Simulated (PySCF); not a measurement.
Theory: core-valence-separated Tamm–Dancoff BHandHLYP/aug-pcX-1 (pcseg-1 on H, def2-SVPD on Si) in PySCF, non-relativistic, gas phase, PBE0-D3(BJ)/def2-SVP geometry. The energies are unshifted.

Main lines of an unknown, eV (oscillator strength): C K: 282.8 (0.056), 282.8 (0.068), 285.3 (0.008), 285.9 (0.020), 285.9 (0.010); O K: 533.2 (0.016), 533.9 (0.007), 534.1 (0.017), 534.5 (0.006), 534.8 (0.003). Listed: the first five lines at most of each edge with a tenth or more of its strongest line's intensity; roots within 0.03 eV on the same or equivalent atoms are summed. Only the lowest roots were sought, and the top ones are left out.

Question: Which candidate gives them?
A. `C=C/C=C\CO[SiH3]`
B. `CO[C@@H]1C=CC[SiH2]1`
C. `CC#C[Si@@H](O)CC`
D. `C=C/C=C(/C)O[SiH3]`

Answer: B. 

- `CO[C@@H]1C=CC[SiH2]1`: C K: 282.8 (0.056), 282.8 (0.068), 285.3 (0.008), 285.9 (0.020), 285.9 (0.010); O K: 533.2 (0.016), 533.9 (0.007), 534.1 (0.017), 534.5 (0.006), 534.8 (0.003). First C line listed at 282.8 eV, hole on the alkene CH carbon (1s→π*); first O line listed at 533.2 eV, hole on the ether oxygen.
- `C=C/C=C(/C)O[SiH3]`: C K: 282.4 (0.056), 282.7 (0.053), 283.1 (0.047), 284.3 (0.069), 285.6 (0.009); O K: 533.0 (0.012), 533.1 (0.010), 534.4 (0.007), 534.7 (0.012), 534.9 (0.002). First C line listed at 282.4 eV, hole on the terminal =CH2 carbon (1s→π*); first O line listed at 533.0 eV, hole on the silyl ether oxygen.
- `C=C/C=C\CO[SiH3]`: C K: 282.2 (0.057), 282.3 (0.059), 282.7 (0.037), 282.8 (0.068), 285.8 (0.010); O K: 532.6 (0.010), 533.9 (0.014), 534.2 (0.007), 534.4 (0.013), 534.4 (0.019). First C line listed at 282.2 eV, hole on the terminal =CH2 carbon (1s→π*); first O line listed at 532.6 eV, hole on the silyl ether oxygen.
- `CC#C[Si@@H](O)CC`: C K: 282.9 (0.046), 282.9 (0.049), 283.3 (0.058), 283.5 (0.059), 285.2 (0.011); O K: 531.7 (0.017), 533.4 (0.026), 533.8 (0.006), 534.3 (0.009), 534.6 (0.008). First C line listed at 282.9 eV, hole on the alkyne carbon (1s→π*); first O line listed at 531.7 eV, hole on the silanol oxygen.

One conformer each; other structures than these candidates weren't tested.

Time and hardware: 4 timed runs behind this (inputs of 17 atoms) took 28 to 34 s of wall time each, on one thread of Arm Neoverse V1 or Arm Neoverse V2. The hosts were shared with other jobs.
